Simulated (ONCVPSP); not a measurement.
# Logarithmic derivatives: C, ONCV

- Element: carbon (C)
- Generator: ONCVPSP 4.0.1
- Type: optimised norm-conserving Vanderbilt (ONCV)
- Functional: PBE
- Relativity: fully relativistic
- Frozen core: [He]
- Valence charge: 4
- Reference configuration: 2s2 2p2
- Partial waves: 2s: rc 0.95 bohr, ncon 3, nbas 7, qcut 5.7 1/bohr, 2 projectors, debl 2.1 Ha; 2p: rc 2.10 bohr, ncon 4, nbas 7, qcut 8.2 1/bohr, 3 projectors, debl 2.2 Ha
- Local potential: polynomial inside 0.80 bohr (lpopt 5, dvloc0 4 Ha)
- Core correction: none

Open shells are filled in proportion to 2j + 1.

The phase is arctan(r·R′/R) of the radial function R(r), unwrapped; energies in Ha, scanned from -2 to 5 Ha. A pole is an energy at which the radial function vanishes at the test radius. The pseudo phase is shifted by a multiple of π to meet the all-electron one at the reference energy, and phase errors are pseudo minus all-electron; the curves can meet again beyond the range given. Levels narrower than the energy grid can be missing from the lists of poles.

```json
{"channel": "s", "radius (bohr)": "0.96", "reference energy (Ha)": "-0.51", "poles, all-electron": "none", "poles, pseudo": "none", "unbroken range about the reference energy with phases within 0.05 rad": "the whole range", "phase error 1 Ha above the reference energy (rad)": "+0.000"}
{"channel": "p3/2", "radius (bohr)": "2.14", "reference energy (Ha)": "-0.19", "poles, all-electron": "0.22, 3.69", "poles, pseudo": "0.22, 3.69", "unbroken range about the reference energy with phases within 0.05 rad": "the whole range", "phase error 1 Ha above the reference energy (rad)": "-0.000"}
{"channel": "p1/2", "radius (bohr)": "2.14", "reference energy (Ha)": "-0.19", "poles, all-electron": "0.22, 3.68", "poles, pseudo": "0.22, 3.68", "unbroken range about the reference energy with phases within 0.05 rad": "the whole range", "phase error 1 Ha above the reference energy (rad)": "-0.000"}
```

Phases in the p1/2 channel:

```csv
E (Ha),all-electron,pseudo
-1.98,1.240,1.240
-1.62,1.182,1.182
-1.26,1.084,1.084
-0.90,0.869,0.869
-0.54,0.139,0.139
-0.18,-1.121,-1.121
0.18,-1.545,-1.545
0.54,-1.765,-1.765
0.90,-2.026,-2.026
1.26,-2.657,-2.657
1.62,-3.807,-3.807
1.98,-4.291,-4.291
2.34,-4.473,-4.473
2.70,-4.570,-4.570
3.06,-4.633,-4.633
3.42,-4.681,-4.681
3.78,-4.723,-4.723
4.14,-4.764,-4.764
4.50,-4.810,-4.810
4.86,-4.870,-4.870
```

The ONCVPSP run behind this took 12 s of wall time on one thread (processor not recorded).
